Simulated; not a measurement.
The gradient vanishes at this geometry of [MoH3F2]+ (point group D3h).

```xyz
6

Mo     0.0000     0.0000     0.0000
F      0.0000     0.0000     1.7931
F      0.0000     0.0000    -1.7931
H      1.6647     0.0000     0.0000
H     -0.8323     1.4416     0.0000
H     -0.8323    -1.4416     0.0000
```
Charge +1, spin multiplicity 1.

### Question
Minimum or saddle, according to PBE/def2-TZVP with def2 ECPs, restricted?

### Answer
Saddle of order 2, 48i, 48i cm⁻¹. Modes (cm⁻¹): 48i, 48i, 696, 723, 723, 748 (the lowest ones). The lowest imaginary mode moves mainly F2, F3. Stepping along it and relaxing lowers the energy by 0.13 kcal/mol: the bonds are kept, in a shape that is distorted trigonal bipyramidal, trans F/F (that point against this one: sorted bond angles differing by up to 16°), and the point group is then C2v (minimum). Another start of this set ends 23.2 kcal/mol lower than the final point (five-coordinate with largest angles of 139° and 112°; that end against this one: sorted bond angles differing by up to 64°; C2v).
